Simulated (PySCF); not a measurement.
Calculation: B3LYP-D3(BJ)/def2-TZVP // PBE0-D4/def2-SVP run with PySCF. Isolated molecules, 0 K electronic values unless said otherwise. One relaxed conformer stands for a flexible species; it need not be the lowest. B3LYP has the VWN-RPA correlation part, as in Gaussian. Excitations are Tamm–Dancoff values on a coarser integration grid. The basis has no diffuse functions, so Rydberg states are missing or too high.

Reference species: [In(F)3(NH3)] (neutral, multiplicity 1).

The HOMO–LUMO gap is 7.52 eV and the T1 excitation (TDA) comes out as 5.81 eV. The LUMO is -2.23 eV.

Changed species: [In(F)3(pyridine)] (adduct with pyridine; the reference has adduct with NH3).

Question: Predict the effect on the HOMO–LUMO gap, T1 excitation (TDA) and LUMO.

Answer: the HOMO–LUMO gap falls by 1.38 eV, to 6.14 eV; the T1 excitation (TDA) falls by 1.50 eV, to 4.31 eV; the LUMO falls by 0.39 eV, to -2.62 eV.
